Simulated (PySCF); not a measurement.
**Predicted spectroscopic data**

PySCF 2.14.0 with density-fitted response routines calculation with GFN2-xTB structure and shieldings: GIAO PBE0/pcSseg-1; in vacuum, one computed conformer, relativity neglected, equivalent nuclei averaged.

Scale: TMS for ¹H (σ = 31.72 ppm) and ¹³C (σ = 186.93 ppm) (reference shieldings calculated alike). Splittings of carbon signals by F and P are missing where no couplings were computed. Where no couplings were computed, multiplicities follow the n + 1 count of equivalent neighbours, and m marks all less simple cases (inequivalent or close neighbours, rings, F or P nearby). Shifts are as computed. Against solution values, carbons near 30 ppm lie about +3 ppm off and those near 130 ppm about +5 ppm; carbons on Cl a further +6 ppm. Of 1309 compounds with measured shifts, 239 miss one by over three times the rms of a fit or turn the order of signals round; such compounds aren't used in these exercises. Carbons bonded to Cl come out too deshielded.

Compound 1 (C4H10ClPSi2). ¹H NMR (400 MHz, computed): δ 4.88 (m, 1H), 4.22 (s, 3H), 3.47 (m, 1H), 1.74 (d, 3H), 1.39 (m, 2H). ¹³C{¹H} NMR (computed): δ 118.0 (C), 116.4 (C), 51.0 (CH), 24.3 (CH3). Structure: `InChI=1S/C4H10ClPSi2/c1-4(5)8(6)3-2-7/h4,8H,6H2,1,7H3/t4-,8+/m0/s1`.

Compound 2 (C6H9FSi). ¹H NMR (400 MHz, computed): δ 5.43 (m, 2H), 4.29 (s, 3H), 3.13 (s, 1H), 1.91 (s, 3H). ¹³C{¹H} NMR (computed): δ 153.6, 133.8, 92.9, 90.1, 88.0, 22.6. Structure: SMILES C(#C)/C(C)=C(\[SiH3])CF.

Timing: of two timed runs behind this (PBE0/pcSseg-1 NMR shielding; inputs of 17 to 18 atoms), the shorter took 47 s of wall time and the longer 53 s, on one thread of Arm Neoverse N1 or Arm Neoverse V1. The hosts were shared, so the times are rough.
